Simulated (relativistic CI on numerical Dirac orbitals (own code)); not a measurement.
## Electric-dipole transitions in Rn79+

Method of calculation: Dirac-Coulomb-Breit CI, orbitals from a KLI potential per configuration, a model potential for QED, unscaled Slater integrals (own radial code, finite nucleus).

Configurations in the expansion (outside the closed core 1s2): 2s²2p³, 2s2p⁴, 2p⁵, 2s²2p²3s, 2p⁴3s, 2s²2p²3p, 2p⁴3p, 2s²2p²3d, 2p⁴3d, 2s2p³3s, 2s2p³3p, 2s2p³3d, 2s²2p²4s, 2s²2p²4p, 2s²2p²4d, 2s²2p²4f, 2s²2p3s², 2s²2p3s3p, 2s²2p3s3d, 2s²2p²5s, 2s2p³4s, 2s²2p3p², 2s²2p²5p, 2s²2p²5d, 2s²2p²5f, 2s²2p²5g, 2s2p³4p, 2s²2p3p3d, 2s2p³4d, 2s2p³4f, 2s2p²3s², 2s²2p3d², 2s2p²3s3p, 2s2p²3s3d, 2s2p²3p², 2s2p²3p3d. Levels of other configurations are missing.

```
λ vac (nm)                Lower                   Upper   A (s⁻¹)  log gf  S velocity/length
   0.07799    2s²2p³ ²D°5/2 [3]    2s²2p²3d ²F7/2 [127]  2.78e+15    0.31               1.00
   0.07818    2s²2p³ ²P°3/2 [1]     2s²2p²3d ²D3/2 [49]  3.18e+15    0.07               1.00
   0.07821    2s²2p³ ²P°3/2 [1]     2s²2p²3d ²D5/2 [48]  3.57e+15    0.29               1.00
   0.07829      2s2p⁴ ⁴P5/2 [5]    2s2p³3d ⁴D°5/2 [160]  3.13e+15    0.24               0.99
   0.07832      2s2p⁴ ⁴P5/2 [5]    2s2p³3d ⁴F°7/2 [157]  2.54e+15    0.27               1.00
   0.09368     2s2p⁴ ²D5/2 [10]    2s2p³3d ²F°7/2 [196]  2.86e+15    0.48               1.00
   0.09378    2s²2p³ ⁴S°3/2 [2]     2s²2p²3d ²D5/2 [55]  2.66e+15    0.32               1.00
   0.09384    2s²2p³ ²P°3/2 [8]    2s²2p²3d ²D5/2 [141]  3.36e+15    0.43               1.00
   0.09388    2s²2p³ ²D°5/2 [3]     2s²2p²3d ²F7/2 [56]  4.39e+15    0.67               1.00
   0.09390    2s²2p³ ⁴S°3/2 [2]     2s²2p²3d ²F5/2 [54]  1.70e+15    0.13               1.00
   0.09414    2s²2p³ ²P°3/2 [1]     2s²2p²3d ²D5/2 [20]  2.76e+15    0.34               1.00
   0.09415     2s2p⁴ ²D3/2 [12]    2s2p³3d ²D°5/2 [203]  4.69e+15    0.57               1.00
   0.09419      2s2p⁴ ⁴P5/2 [5]     2s2p³3d ⁴D°7/2 [75]  3.77e+15    0.60               1.00
   0.09429     2s2p⁴ ²D5/2 [10]    2s2p³3d ²D°5/2 [188]  3.44e+15    0.44               0.99
   0.09435      2s2p⁴ ⁴P3/2 [9]    2s2p³3d ⁴D°5/2 [183]  2.99e+15    0.38               0.99
   0.09437      2s2p⁴ ²P3/2 [7]     2s2p³3d ²D°5/2 [79]  3.96e+15    0.50               1.00
   0.09440     2s2p⁴ ²D5/2 [10]    2s2p³3d ²F°7/2 [186]  2.31e+15    0.39               1.00
   0.27388  2s²2p²3d ²D3/2 [19]    2s²2p²4f ²F°5/2 [86]  5.69e+14    0.58               1.00
   0.28348  2s²2p²3d ²G9/2 [52]  2s²2p²4f ²H°11/2 [275]  5.74e+14    0.92               1.00
   0.28503  2s²2p²3d ²D5/2 [20]    2s²2p²4f ²F°7/2 [87]  5.80e+14    0.75               1.00
```

Terms are leading LS components. Brackets give the number of a level in order of energy, since labels repeat. The list gives strong lines, with weight on those to low levels, among the lowest 400 of 1461 levels, so that lines to higher ones, which can be the strongest, are missing. Levels whose partners in the same complex of configurations lie outside the list can be far off, and so can their lines. Rates are taken at the computed energies, electric ones in the length gauge. A velocity-to-length ratio far from 1 marks an uncertain rate.

At this charge energies of transitions that change n are usually good to better than 1 %, and those within a shell (Δn = 0) to a few per cent.

LS names give the leading component of a level, which can be under half, so a name can repeat, a term be missing and a line seem to break the LS rules.

Run time: the calculation behind this took 4 s on one thread (processor not recorded).
